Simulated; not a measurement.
The numbers below are computed, except where a source is named.
All-electron atom: O4+ in [He] 2s2.

Level of theory: scalar-relativistic Kohn-Sham, PBE, spin-polarised, spherical densities, point nucleus (a radial shooting solver on a logarithmic mesh with Libxc functionals).

Energy parts (eV):
part                     energy
total                 -1860.114
kinetic                1860.484
electron-nucleus      -4016.277
Hartree                 458.911
exchange-correlation   -163.232

Orbitals (lengths in bohr, moments of r in powers of bohr; <r^-3> diverges for s and p1/2; r(90%) holds 90 % of the orbital's charge):
| orbital | occ. | eigenvalue (eV) | <r^-3> | <r> | r(90%) |
|---|---|---|---|---|---|
| 1s | 2 | -620.4754 | - | 0.1986 | 0.355 |
| 2s | 2 | -102.7239 | - | 0.9308 | 1.43 |
| 2p | 0 | -89.2565 | 9.818 | 0.8533 | 1.39 |

The highest occupied level is 2s at -102.72 eV. The density falls to 0.001 e/bohr^3 at r = 2.13 bohr. For comparison, the ionisation energy in NIST's Atomic Spectra Database is 113.90 eV (measured). In exact Kohn-Sham theory the highest level is minus the ionisation energy, but local and semilocal functionals leave it too shallow, through self-interaction and a potential that decays too fast; potentials with the right tail come closer.

Run on one thread of a shared host, so times are rough (Arm Neoverse V2): 0.06 s of CPU time, 0.06 s wall, 13 iterations on 2476 mesh points.
